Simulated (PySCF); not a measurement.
Calculated properties of In(NH2Me)Cl3, `C[NH2]->[In]([Cl])([Cl])[Cl]`

Species: In(NH2Me)Cl3, CH5Cl3InN.
Bonds: In1–N2, In1–Cl9, In1–Cl10, In1–Cl11, N2–C3. Hydrogens: H4, H5 on N2; H6, H7, H8 on C3.

From PBE0-D3(BJ)/def2-SVP geometry optimisation, gas phase, def2 core potentials past Kr (PySCF):

```yaml
Rotational_constants_A_B_C: 1.062, 0.952, 0.811 GHz
```

**wB97X-D/def2-SVPD ground state, ΔSCF and vertical TDDFT (core frozen in the response) (PySCF)**

```yaml
Dipole_moment: 6.18 D
HOMO_energy: -10.64 eV
LUMO_energy: -0.32 eV
HOMO–LUMO_gap: 10.32 eV
Lowest_singlet_excitation: 5.79 eV (214 nm, f = 0.000)
Strongest_line_among_the_10_lowest_singlet_transitions: S8 at 7.57 eV (164 nm, f = 0.229)
Lowest_triplet_excitation_Tamm–Dancoff: 5.48 eV
Static_isotropic_polarisability: 97.9 au
Vertical_ionisation_energy: 11.02 eV
Vertical_electron_affinity: 0.24 eV
```

From PBE0/pcSseg-1 (def2-TZVP on In) ground state and GIAO shieldings (PySCF):

```yaml
Lowest_Mulliken_atomic_charge: -0.54 e on N2
Highest_Mulliken_atomic_charge: +0.83 e on In1
13C_chemical_shifts_computed_TMS_as_zero_by_class: 28.0 (C3) ppm
1H_chemical_shifts_computed_TMS_as_zero_by_class: 2.78 (H6/H7/H8), 1.61 (H4/H5) ppm
Isotropic_shieldings_of_nuclei_other_than_C_and_H_by_class: 220 (N2), 980 (Cl9/Cl10/Cl11) ppm
Mayer_bond_orders_between_heavy_atoms: In1–N2 0.39, In1–Cl9 0.94, In1–Cl10 0.94, In1–Cl11 0.95, N2–C3 0.94
```

Monoisotopic mass from the formula: 250.8526 u.

No computed singlet falls in the visible range (750 to 380 nm, 1.65 to 3.26 eV); S1 lies 2.53 eV above its blue end. The largest Löwdin shares of the HOMO are 0.48 on Cl10, 0.31 on Cl11 and 0.20 on Cl9. The vertical singlet–triplet gap S1 − T1 is 0.31 eV (TDDFT singlet less Tamm–Dancoff triplet; S1: HOMO→LUMO, weight 0.92; T1: HOMO→LUMO, weight 0.90). The ΔSCF ionisation energy exceeds −ε(HOMO) by 0.38 eV with wB97X-D. The largest Löwdin shares of the LUMO are 0.39 on In1, 0.18 on Cl9, 0.18 on Cl11 and 0.17 on Cl10. In wavenumbers S1 is 46700 cm⁻¹ (1 eV = 8065.54 cm⁻¹). With B = h/(8π²I), that is 505.379 GHz u Å² over I, the principal moments of inertia are 475.8, 531.0 and 623.0 u Å² (most abundant isotopes).

Atoms past krypton carry effective core potentials; spin–orbit coupling is left out. Atoms bound to In lack the heavy atom's spin–orbit term in their shielding, so their NMR values are less reliable. NMR classes are plain means over equivalent atoms (diastereotopic ones count apart unless rotation or inversion swaps them), as if these changed places fast; in this geometry the members of some classes differ.

Wall time of the runs with 11 atoms in the input: PBE0/pcSseg-1 In:def2-TZVP NMR shielding, 29 s; PBE0-D3(BJ)/def2-SVP geometry optimisation, 70 s; TDDFT wB97X-D/def2-SVPD, 4.1 min. They ran on one thread of Arm Neoverse V1. The times give a sense of scale, and aren't a controlled comparison. The hosts were shared, so the times are rough.
